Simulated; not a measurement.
All-electron atom: Cm85+ in [Ne] 3s1.

Calculated with a radial shooting solver on a logarithmic mesh with Libxc functionals: scalar-relativistic Kohn-Sham, PBE, spin-unpolarised, spherical densities, point nucleus.

Energy parts (hartree):
| part | energy |
|---|---|
| total | -20513.3887 |
| kinetic | 26310.9251 |
| electron-nucleus | -47846.6536 |
| Hartree | 1222.7866 |
| exchange-correlation | -200.4469 |

Orbitals (lengths in bohr, moments of r in powers of bohr; r(90%) holds 90 % of the orbital's charge):
| orbital | occ. | eigenvalue (hartree) | <r^4> | <r> | r(90%) |
|---|---|---|---|---|---|
| 1s | 2 | -5068.484 | 1.540e-07 | 0.01276 | 0.0238 |
| 2s | 2 | -1212.358 | 0.00001952 | 0.05299 | 0.0828 |
| 2p | 6 | -1048.296 | 0.00001817 | 0.04981 | 0.0813 |
| 3s | 1 | -496.9880 | 0.0005272 | 0.1286 | 0.188 |

The highest occupied level is 3s at -13523.7 eV. Summed over all electrons, <r^2> = 0.04428 bohr^2, which gives a Langevin (diamagnetic) susceptibility term of -0.0351 x 10^-6 cm^3/mol.

The run behind this needed 0.07 s on one thread (processor not recorded).
